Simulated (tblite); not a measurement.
C5H9ClSi.
SMILES with atom numbers: `[Cl:1][Si@@H:2]1[CH2:3][CH:4]=[CH:5][CH2:6][CH2:7]1` (hydrogens: H8 on Si2; H9, H10 on C3; H11 on C4; H12 on C5; H13, H14 on C6; H15, H16 on C7)

Computed with GFN2-xTB (tblite), gas phase: L-BFGS steps from a force-field or distance-geometry start until the largest atomic force falls under 0.01 eV/Å.

Step 13: E = -587.4090 eV
```
atom  x, y, z in Å  |  force x, y, z in eV/Å
Cl1    -0.8400   -3.2698    0.7085   -0.055  -0.178  -0.086
Si2    -0.3546   -1.3168    0.7017    0.015   0.056  -0.052
C3     -1.6421   -0.1706   -0.0937    0.003   0.105  -0.044
C4     -1.0529    1.2126   -0.0840   -0.017   0.002   0.011
C5      0.2358    1.5193   -0.1108    0.045   0.063  -0.030
C6      1.4289    0.6085   -0.1456   -0.005   0.079   0.014
C7      1.1111   -0.8627   -0.4176    0.020   0.084   0.055
H8     -0.1008   -0.9408    2.0924    0.000  -0.012   0.059
H9     -1.8227   -0.4746   -1.1313   -0.007   0.021   0.049
H10    -2.6229   -0.1512    0.3841    0.097  -0.030   0.070
H11    -1.7688    2.0262   -0.0349    0.032  -0.066  -0.049
H12     0.5107    2.5675   -0.0833   -0.024   0.011  -0.037
H13     1.9332    0.6955    0.8256   -0.022  -0.013  -0.059
H14     2.1359    0.9914   -0.8925   -0.071  -0.044   0.019
H15     0.8281   -0.9707   -1.4689    0.048  -0.055   0.083
H16     2.0135   -1.4549   -0.2610   -0.060  -0.022  -0.005
```

Step 14: E = -587.4126 eV
```
atom  x, y, z in Å  |  force x, y, z in eV/Å
Cl1    -0.8437   -3.2727    0.7051   -0.048  -0.148  -0.102
Si2    -0.3572   -1.3173    0.7001    0.056  -0.023  -0.033
C3     -1.6389   -0.1692   -0.0934   -0.036   0.097  -0.046
C4     -1.0512    1.2125   -0.0853   -0.002   0.006  -0.012
C5      0.2369    1.5190   -0.1155    0.027   0.076  -0.002
C6      1.4307    0.6115   -0.1470   -0.006   0.075   0.028
C7      1.1116   -0.8592   -0.4121    0.032   0.060   0.033
H8     -0.1101   -0.9594    2.0947    0.012   0.019   0.090
H9     -1.8270   -0.4752   -1.1285   -0.009   0.025   0.034
H10    -2.6139   -0.1466    0.3919    0.025  -0.041   0.081
H11    -1.7662    2.0264   -0.0379    0.017  -0.058  -0.049
H12     0.5060    2.5667   -0.0887    0.016   0.071  -0.039
H13     1.9355    0.7002    0.8234   -0.014   0.006  -0.055
H14     2.1345    0.9930   -0.8975   -0.059  -0.054   0.030
H15     0.8330   -0.9686   -1.4622    0.005  -0.064   0.011
H16     2.0124   -1.4520   -0.2585   -0.015  -0.046   0.033
```

Task: Estimate the geometry and energy of step 15. (The exact step hangs on the optimiser's Hessian estimate; all steps are aligned on step 14, rigid shifts and turns removed.)

Result: E = -587.4154 eV, largest force 0.144 eV/Å
```
atom  x, y, z in Å  |  force x, y, z in eV/Å
Cl1    -0.8477   -3.2777    0.7002   -0.030  -0.082  -0.114
Si2    -0.3583   -1.3181    0.6982    0.056  -0.091   0.010
C3     -1.6368   -0.1667   -0.0936   -0.037   0.036  -0.008
C4     -1.0495    1.2127   -0.0868    0.018   0.016  -0.032
C5      0.2379    1.5201   -0.1193    0.002   0.078   0.019
C6      1.4317    0.6150   -0.1477   -0.011   0.043   0.026
C7      1.1129   -0.8554   -0.4073    0.023   0.011   0.009
H8     -0.1178   -0.9747    2.0982    0.015   0.031   0.076
H9     -1.8308   -0.4753   -1.1259   -0.019   0.029   0.008
H10    -2.6060   -0.1434    0.4001   -0.028  -0.040   0.079
H11    -1.7637    2.0256   -0.0413   -0.013  -0.024  -0.047
H12     0.5024    2.5676   -0.0940    0.045   0.117  -0.039
H13     1.9373    0.7045    0.8209    0.003   0.028  -0.024
H14     2.1323    0.9933   -0.9012   -0.027  -0.041   0.016
H15     0.8369   -0.9680   -1.4565   -0.019  -0.062  -0.038
H16     2.0114   -1.4505   -0.2555    0.020  -0.049   0.059
```

The energy changes by -0.0028 eV. The first-order estimate −F·Δx gives -0.0039 eV and the mean of the old and new forces, exact on a quadratic surface, -0.0028 eV. The step makes an angle of 66° with the force vector and moves no atom by more than 0.017 Å.

The cost below is that of the whole relaxation. Time: 0.63 s wall. Hardware: one thread of an Arm Neoverse V1, shared host with 32 logical CPUs at a one-minute load of 20.
